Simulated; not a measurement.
The numbers below are computed, except where a source is named.
Gd III, configuration [Xe] 4f8 (not the ground configuration).

Code: a radial shooting solver on a logarithmic mesh with Libxc functionals. Model: Dirac Kohn-Sham, B86b exchange with PBE correlation, spin-unpolarised, spherical densities, finite nucleus; open shells fill j = l - 1/2 first; Fermi nuclear charge, rms radius 5.1569 fm.

Energy parts (eV):
part                      energy
total                 -306938.61
kinetic                334656.47
electron-nucleus      -753496.01
Hartree                118727.70
exchange-correlation    -6826.77

Orbitals (lengths in bohr, moments of r in powers of bohr; r(max) is where P^2 peaks):
[
 {"orbital": "1s1/2", "occ.": "2", "eigenvalue (eV)": "-50054.21", "r(max)": "0.01392", "<r^2>": "0.0006549"},
 {"orbital": "2s1/2", "occ.": "2", "eigenvalue (eV)": "-8265.853", "r(max)": "0.07917", "<r^2>": "0.01021"},
 {"orbital": "2p1/2", "occ.": "2", "eigenvalue (eV)": "-7849.729", "r(max)": "0.05981", "<r^2>": "0.007416"},
 {"orbital": "2p3/2", "occ.": "4", "eigenvalue (eV)": "-7153.700", "r(max)": "0.06563", "<r^2>": "0.008650"},
 {"orbital": "3s1/2", "occ.": "2", "eigenvalue (eV)": "-1836.568", "r(max)": "0.2244", "<r^2>": "0.06813"},
 {"orbital": "3p1/2", "occ.": "2", "eigenvalue (eV)": "-1656.099", "r(max)": "0.2116", "<r^2>": "0.06347"},
 {"orbital": "3p3/2", "occ.": "4", "eigenvalue (eV)": "-1513.298", "r(max)": "0.2239", "<r^2>": "0.07054"},
 {"orbital": "3d3/2", "occ.": "4", "eigenvalue (eV)": "-1201.542", "r(max)": "0.1780", "<r^2>": "0.05631"},
 {"orbital": "3d5/2", "occ.": "6", "eigenvalue (eV)": "-1170.425", "r(max)": "0.1815", "<r^2>": "0.05829"},
 {"orbital": "4s1/2", "occ.": "2", "eigenvalue (eV)": "-374.9309", "r(max)": "0.5162", "<r^2>": "0.3461"},
 {"orbital": "4p1/2", "occ.": "2", "eigenvalue (eV)": "-304.7008", "r(max)": "0.5207", "<r^2>": "0.3645"},
 {"orbital": "4p3/2", "occ.": "4", "eigenvalue (eV)": "-273.0807", "r(max)": "0.5469", "<r^2>": "0.4035"},
 {"orbital": "4d3/2", "occ.": "4", "eigenvalue (eV)": "-157.4336", "r(max)": "0.5551", "<r^2>": "0.4651"},
 {"orbital": "4d5/2", "occ.": "6", "eigenvalue (eV)": "-151.7431", "r(max)": "0.5636", "<r^2>": "0.4808"},
 {"orbital": "5s1/2", "occ.": "2", "eigenvalue (eV)": "-59.6808", "r(max)": "1.209", "<r^2>": "2.061"},
 {"orbital": "5p1/2", "occ.": "2", "eigenvalue (eV)": "-40.8390", "r(max)": "1.322", "<r^2>": "2.634"},
 {"orbital": "5p3/2", "occ.": "4", "eigenvalue (eV)": "-36.7332", "r(max)": "1.402", "<r^2>": "2.978"},
 {"orbital": "4f5/2", "occ.": "6", "eigenvalue (eV)": "-16.7470", "r(max)": "0.5713", "<r^2>": "1.139"},
 {"orbital": "4f7/2", "occ.": "2", "eigenvalue (eV)": "-16.0489", "r(max)": "0.5765", "<r^2>": "1.189"},
 {"orbital": "6s1/2", "occ.": "0", "eigenvalue (eV)": "-14.0921", "r(max)": "3.133", "<r^2>": "13.49"},
 {"orbital": "5d3/2", "occ.": "0", "eigenvalue (eV)": "-13.7671", "r(max)": "1.950", "<r^2>": "7.156"},
 {"orbital": "5d5/2", "occ.": "0", "eigenvalue (eV)": "-13.4619", "r(max)": "1.993", "<r^2>": "7.445"}
]

The highest occupied level is 4f7/2 at -16.049 eV. Summed over all electrons, <r^2> = 39.49 bohr^2, which gives a Langevin (diamagnetic) susceptibility term of -31.3 x 10^-6 cm^3/mol. The electron density at the nucleus is 6.286e+05 e/bohr^3.

Cost: the run behind this took 0.14 s (wall time) on one thread (processor not recorded).
